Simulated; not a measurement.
Reactions of ClH3OSiSn (`[SiH3][O][Sn][Cl]`).

Isolated molecules relaxed with PBE0-D4/def2-TZVP; ΔE leaves out vibrations. CCSD(T)/CBS adds triple-zeta CCSD(T) − MP2 to the extrapolated MP2 energy (def2 sets, frozen cores). This one scheme is used for every species. DFT in def2-TZVPP. B3LYP here is the variant with VWN-RPA as its local correlation; programs differ in this. def2 core potentials past Kr. For Sn outer-core shells are correlated without core-valence functions, which leaves a few kJ/mol of doubt a bond. Each species was taken in one conformer, which may not be the lowest.

```tsv
reaction	HF/CBS(def2) (eV)	B3LYP-D4 (eV)	ωB97X-V (eV)	CCSD(T)/CBS(def2) (eV)
`[SiH3][O][Sn][Cl]` + H₂O → `[OH][Sn][O][SiH3]` + HCl	0.80	0.71	0.66	0.69
`[SiH3][O][Sn][Cl]` + H₂S → `[SH][Sn][Cl]` + silanol	-0.05	-0.09	-0.04	-0.07
`[SiH3][O][Sn][Cl]` + HCl → `[Cl][Sn][Cl]` + silanol	-0.53	-0.44	-0.42	-0.39
`[SiH3][O][Sn][Cl]` + `OB(Cl)CF` → `FCB(Cl)O[SiH3]` + `[OH][Sn][Cl]`	0.14	0.14	0.14	0.13
`[SiH3][O][Sn][Cl]` + `CC(N)N` → `CC(N)N[SiH3]` + `[OH][Sn][Cl]`	0.86	0.69	0.68	0.70
`[SiH3][O][Sn][Cl]` + `NC(O)(F)F` → `OC(F)(F)N[SiH3]` + `[OH][Sn][Cl]`	0.83	0.68	0.66	0.68
`[SiH3][O][Sn][Cl]` + CH₃SH → `C[S][Sn][Cl]` + silanol	0.06	-0.11	-0.02	-0.08
`[SiH3][O][Sn][Cl]` + `[OH][SnH3]` → `[SiH3][O][SnH3]` + `[OH][Sn][Cl]`	0.05	0.09	0.07	0.06
```

Largest T1 diagnostic: 0.017, for `[OH][Sn][Cl]`.

Wall times of runs on species here (2 to 15 atoms): PBE0-D4/def2-TZVPP single point (19 runs), 0.2 to 7.5 s each on 2 to 4 threads; CCSD(T)/def2-TZVPP single point (19 runs), 0.25 s to 18 min each on 2 to 4 threads, plus one NVIDIA H100 GPU for one of the runs. They ran on various Arm Neoverse and Intel Xeon processors (where recorded). Some hosts and some GPUs were shared with other jobs. The program was a development build.
